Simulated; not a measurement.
A set of 12 reactions (isomerisation), with CCSD(T)/CBS values in kJ/mol:

| reaction | ΔE |
| --- | --- |
| `C=C1NCO1` → `CC1=C(O)N1` | 152.3 |
| `C/N=C\[SiH3]` → `C=N[SiH2]C` | -114.4 |
| `CC1=C(O)C1` → `C=C(C)C=O` | -181.5 |
| `C[SiH](O)C=O` → `O[SiH]1CCO1` | -96.6 |
| `C=C1NCO1` → `CCOC#N` | -71.0 |
| `NCc1ccccc1` → `Cc1ccnc(C)c1` | -16.9 |
| `C[SiH](N)[SiH2]O` → `NC([SiH3])[SiH2]O` | 131.0 |
| `CC1=C(O)C1` → `C=C/C=C\O` | -139.5 |
| `[SiH3]OC([SiH3])S` → `O[SiH2]C[SiH2]S` | -218.2 |
| `F[SiH2][SiH](F)Br` → `F[Si](F)([SiH3])Br` | -35.6 |
| `C[SiH](O)C=O` → `C[SiH2]C(=O)O` | 58.9 |
| `CC1=NCCO1` → `C=COC(=C)N` | 115.2 |

Isolated molecules relaxed with PBE0-D4/def2-TZVP; ΔE leaves out vibrations. CCSD(T)/CBS is the MP2 limit (def2-TZVPP, def2-QZVPP) plus CCSD(T) − MP2 in def2-TZVPP, frozen cores. This one scheme is used for every species. Double bonds are as drawn, so ΔE can hold a change between cis and trans. DFT in def2-TZVPP. For Br outer-core shells are correlated without core-valence functions, which leaves a few kJ/mol of doubt a bond. Scalar relativity is left out up to krypton. One conformer a species, not always the lowest.

Problem. Give the mean, mean absolute and largest difference (level minus CCSD(T)/CBS, kJ/mol) for: PBE-D4, r2SCAN-D4, PBE0-D4, ωB97X-V, B2PLYP, PBE, r2SCAN, PBE0, MP2/def2-TZVPP, CCSD(T)/def2-TZVPP, HF/def2-QZVPP, MP2/def2-QZVPP, HF/CBS(def2), CCSD/CBS(def2). (An estimate is asked.)

Solution. The program gave:
```tsv
level	mean	mean absolute	largest
PBE-D4	4.2	11.5	-23.0
r2SCAN-D4	0.8	6.0	-15.1
PBE0-D4	5.3	9.8	26.1
ωB97X-V	4.9	8.9	19.8
B2PLYP	-1.2	4.1	8.9
PBE	3.9	11.6	-23.6
r2SCAN	0.8	5.9	-15.2
PBE0	5.1	9.6	25.3
MP2/def2-TZVPP	-0.4	5.9	14.5
CCSD(T)/def2-TZVPP	-0.1	3.4	-5.9
HF/def2-QZVPP	-1.7	10.6	31.0
MP2/def2-QZVPP	-0.4	6.0	13.5
HF/CBS(def2)	-1.8	10.6	30.9
CCSD/CBS(def2)	0.6	1.8	5.0
```

The largest T1 diagnostic in the set is 0.015, for `C[SiH2]C(=O)O` (customary mark 0.02).

CCSD(T)/CBS is a level of theory with its own doubt, and the functionals carry their triple-zeta basis error, so these figures describe this set and don't rank the functionals.

Wall times of runs on species here (8 to 17 atoms): PBE-D4/def2-TZVPP single point (21 runs), 0.9 to 11 s each on 2 to 4 threads, plus one NVIDIA H100 GPU for 2 of the runs; wB97X-V/def2-TZVPP single point (21 runs), 2.8 to 12 s each on 2 to 4 threads, plus one NVIDIA H100 GPU for 2 of the runs; PBE0-D4/def2-TZVP relaxation (21 runs), 9.5 s to 2 min each on 2 to 4 threads, plus one NVIDIA H100 GPU for 3 of the runs; PBE0-D4/def2-TZVP vibrational analysis (12 runs), 50 s to 3.5 min each on 2 to 4 threads. They ran on various AMD EPYC, Arm Neoverse and Intel Xeon processors (where recorded). Some hosts and some GPUs were shared, and the program was a development build.
